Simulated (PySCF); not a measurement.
A PySCF script (with the pyscf-properties extension) for the NMR shieldings of SMILES FB(CCOC)F, C₃H₇BF₂O, on a GFN2-xTB geometry:

```python
import basis_set_exchange as bse
import numpy as np
from pyscf import gto, dft
from pyscf.prop import nmr

atoms = """
C    -2.428869    0.128376   -0.058867
O    -1.233648   -0.575215    0.154186
C    -0.084399    0.217877   -0.034551
C     1.147744   -0.656373    0.197207
B     2.524517    0.072518   -0.031503
F     2.632085    1.322169   -0.436190
F     3.683070   -0.522977    0.163610
H    -2.489961    0.508644   -1.086583
H    -2.522250    0.975679    0.632292
H    -3.238910   -0.576240    0.116660
H    -0.073445    0.629957   -1.055445
H    -0.089208    1.065546    0.668120
H     1.098044   -1.064180    1.209900
H     1.074551   -1.526254   -0.461002
"""
names = dict.fromkeys(["C", "O", "B", "F", "H"], "pcSseg-1")
basis = {el: gto.basis.parse(bse.get_basis(n, elements=[el], fmt="nwchem")) for el, n in names.items()}
mol = gto.M(atom=atoms, basis=basis, charge=0, verbose=0)
mf = dft.RKS(mol, xc="PBE0")
mf.grids.level = 2
mf.grids.alignment = dft.numint.BLKSIZE   # the property module wants whole blocks of grid points
mf.conv_tol = 1e-9
mf.kernel()

calc = nmr.RKS(mf)   # GIAO
C = mf.mo_coeff
Co = C[:, mf.mo_occ > 0]
resp = mf.gen_response(singlet=True, hermi=2)
def vind(x):   # induced exchange potential for any number of trial vectors
    d = np.einsum("pi,xij,qj->xpq", C, 2 * x.reshape(-1, C.shape[1], Co.shape[1]), Co, optimize=True)
    return np.einsum("xpq,pi,qj->xij", resp(d - d.transpose(0, 2, 1)), C, Co, optimize=True).ravel()
mo1, _ = nmr.rhf.solve_mo1(calc, with_cphf=vind)
sigma = calc.kernel(mo1)
for i, s in enumerate(sigma):   # ppm
    w = np.linalg.eigvalsh((s + s.T) / 2)
    print("%2d %-2s iso %8.1f  s11 %8.1f  s22 %8.1f  s33 %8.1f" % (i, mol.atom_pure_symbol(i), w.mean(), *w))
```

Problem. What does it print?

Solution. 
```
 0 C  iso    125.6  s11     95.0  s22     98.0  s33    183.7
 1 O  iso    304.3  s11    277.4  s22    311.0  s33    324.5
 2 C  iso    114.9  s11     80.5  s22     95.3  s33    168.9
 3 C  iso    168.7  s11    152.6  s22    163.8  s33    189.7
 4 B  iso     72.1  s11     44.5  s22     80.7  s33     91.0
 5 F  iso    240.4  s11     54.6  s22    294.3  s33    372.3
 6 F  iso    236.5  s11     57.8  s22    293.3  s33    358.5
 7 H  iso     28.4  s11     24.8  s22     26.0  s33     34.3
 8 H  iso     28.4  s11     24.8  s22     26.0  s33     34.3
 9 H  iso     27.8  s11     23.8  s22     25.4  s33     34.2
10 H  iso     28.3  s11     24.2  s22     28.7  s33     31.9
11 H  iso     28.3  s11     24.3  s22     28.7  s33     31.8
12 H  iso     30.1  s11     25.9  s22     29.4  s33     35.1
13 H  iso     30.2  s11     26.0  s22     29.5  s33     35.1
```

These numbers come from an equivalent density-fitted implementation of the same equations, which agrees with the script to about 0.01 ppm for H and up to a few tenths of a ppm for heavy atoms, so last digits may differ.

Size and cost of the density-fitted run: 154 basis functions, 15 s wall time on 1 thread of an Arm Neoverse V1, shared host; peak memory 0.71 GiB.
